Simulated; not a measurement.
Species: neutral bromine. Configuration: [Ar] 3d10 4s2 4p5 (the NIST ground configuration).

Method: Dirac Kohn-Sham, PBE, spin-unpolarised, spherical densities, point nucleus; open shells fill j = l - 1/2 first; computed with a radial shooting solver on a logarithmic mesh with Libxc functionals.

Energy parts (eV):
| part | energy |
|---|---|
| total | -70929.122 |
| kinetic | 72733.080 |
| electron-nucleus | -171316.490 |
| Hartree | 30163.254 |
| exchange-correlation | -2508.966 |

Orbitals (lengths in bohr, moments of r in powers of bohr; r(max) is where P^2 peaks):
orbital  occ.  eigenvalue (eV)   r(max)       <r^4>     <r^2>  small-component weight
1s1/2       2        -13313.41  0.02791  0.00001560  0.002461                1.61e-02
2s1/2       2        -1732.204   0.1593    0.003100   0.04230                3.18e-03
2p1/2       2        -1559.822   0.1252    0.002134   0.03252                3.18e-03
2p3/2       4        -1512.319   0.1285    0.002308   0.03396                3.10e-03
3s1/2       2        -237.9209   0.4842      0.1945    0.3498                7.66e-04
3p1/2       2        -177.9928   0.4755      0.2245    0.3637                7.14e-04
3p3/2       4        -171.1588   0.4841      0.2416    0.3773                6.94e-04
3d3/2       4         -67.2836   0.4295      0.4034    0.4293                5.73e-04
3d5/2       6         -66.1986   0.4322      0.4148    0.4352                5.68e-04
4s1/2       2         -20.0972    1.420       16.99     3.224                1.12e-04
4p1/2       2          -8.1701    1.647       47.54     5.077                7.48e-05
4p3/2       3          -7.6751    1.681       52.61     5.328                7.16e-05

The highest occupied level is 4p3/2 at -7.675 eV. Summed over all electrons, <r^2> = 40.14 bohr^2, which gives a Langevin (diamagnetic) susceptibility term of -31.8 x 10^-6 cm^3/mol. The density falls to 0.001 e/bohr^3 at r = 4.16 bohr.

Timing: the calculation behind this took 0.14 s of wall time on one thread (processor not recorded).
